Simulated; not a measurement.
Basis sets compared for tetramethylammonium bromide (C₄H₁₂BrN). Charge 0, multiplicity 1. Geometry B3LYP-D4/def2-SVP. The program on 4 threads of Arm Neoverse V2 on a shared host; times are rough, and most runs start from earlier orbitals.

Cartesian coordinates in Å:
```
C 1.384 -0.066 -1.001
N 0.178 -0.009 -0.128
C -0.480 1.342 -0.242
C 0.565 -0.240 1.309
C -0.812 -1.067 -0.541
H 2.096 0.706 -0.683
H 1.847 -1.058 -0.911
H 1.085 0.110 -2.042
H -0.773 1.496 -1.289
H -1.365 1.326 0.427
H 0.245 2.106 0.067
H 1.037 -1.229 1.384
H 1.275 0.544 1.606
H -0.368 -0.189 1.906
H -0.330 -2.048 -0.441
H -1.095 -0.886 -1.586
H -1.685 -0.973 0.138
Br -2.803 0.134 2.027
```

Binding counts from free atoms (C triplet, N quartet, H doublet, Br doublet) in the same basis, without a counterpoise term.

```
                              level  functions  energy (Eh)  HOMO (eV)  LUMO (eV)  binding per atom (eV)  wall time
LDA (SPW92)/def2-TZVP (with forces)        275   -2783.0800      -4.39      -1.25                   4.25      2.9 s
                    PBE-D4/def2-SVP        162   -2787.3853      -3.70      -0.61                   3.81        2 s
                   PBE-D4/def2-TZVP        275   -2787.9386      -4.17      -1.00                   3.79      3.7 s
                   PBE0-D4/def2-SVP        162   -2787.5175      -4.90       0.24                   3.77        3 s
    PBE0-D4/def2-TZVP (with forces)        275   -2788.0636      -5.32      -0.20                   3.74        9 s
```

Q: Estimate the rows for LDA (SPW92)/def2-TZVPD, PBE-D4/def2-TZVPD, PBE0-D4/def2-TZVPD.

A: 
```
                 level  functions  energy (Eh)  HOMO (eV)  LUMO (eV)  binding per atom (eV)  wall time
LDA (SPW92)/def2-TZVPD        350   -2783.0834      -4.50      -1.49                   4.25      3.9 s
     PBE-D4/def2-TZVPD        350   -2787.9417      -4.30      -1.36                   3.79        7 s
    PBE0-D4/def2-TZVPD        350   -2788.0662      -5.41      -0.72                   3.74       10 s
```
